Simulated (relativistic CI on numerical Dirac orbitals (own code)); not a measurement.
## One change at a time: Hs82+

Base calculation: Dirac-Coulomb-Breit CI, KLI orbitals optimised for each configuration, model QED, unscaled Slater integrals.

Configuration list (outside the closed core [Ne]): 3s2 3p6 3d8, 3s2 3p5 3d9, 3s2 3p4 3d10, 3s 3p6 3d9, 3p6 3d10, 3s 3p5 3d10, 3s2 3p6 3d7 4s, 3s2 3p6 3d7 4p, 3s2 3p6 3d7 4d, 3s2 3p4 3d9 4s, 3s2 3p5 3d8 4s, 3s2 3p6 3d7 4f, 3s2 3p4 3d9 4p, 3s2 3p6 3d6 4s2, 3s2 3p5 3d8 4p, 3s2 3p4 3d9 4d. Levels of other configurations are missing.

Variants: (1) one mean potential for all configurations. Shifts of the energy above 3s2 3p6 3d8 3F_4, in eV, for the lowest level and the first level of each name with at least 55 % of one term (blank where a level changes its place among those of its configuration and J or its character, or is not in the variant):

```tsv
Level	Base	Δ(1)
3s2 3p6 3d8 3F_4	0.00	0.00
3s2 3p6 3d8 1S_0	51.41	-0.01
3s2 3p6 3d8 3F_3	402.60	+0.01
3s2 3p6 3d8 1G_4	424.41	+0.01
3s2 3p6 3d8 3P_1	429.02	0.00
3s2 3p6 3d8 3F_2	816.89	+0.02
3s2 3p6 3d8 3P_0	858.10	+0.01
3s2 3p5 3d9 3F°_4	1011.68	-0.83
3s2 3p5 3d9 3D°_3	1054.72	-0.83
3s2 3p5 3d9 1P°_1	1073.57	-0.83
3s2 3p5 3d9 3P°_0	1452.97	-0.83
3s2 3p4 3d10 3P_2	2077.62	-1.55
3s2 3p4 3d10 1S_0	2112.40	-1.54
3s2 3p5 3d9 3F°_2	3654.91	-0.83
```

At this charge energies of transitions that change n are usually good to better than 1 %, and those within a shell (Δn = 0) to a few per cent.

Ionisation energy from the two ground configurations alone: base 11604.4 eV. The NIST ASD value (theoretical) is 11610 eV.

LS names give the leading component of a level, which can be under half, so a name can repeat, a term be missing and a line seem to break the LS rules.

Timing: of two timed runs behind this, the shorter took 0.51 s of wall time and the longer 0.69 s, on one thread (processor not recorded).
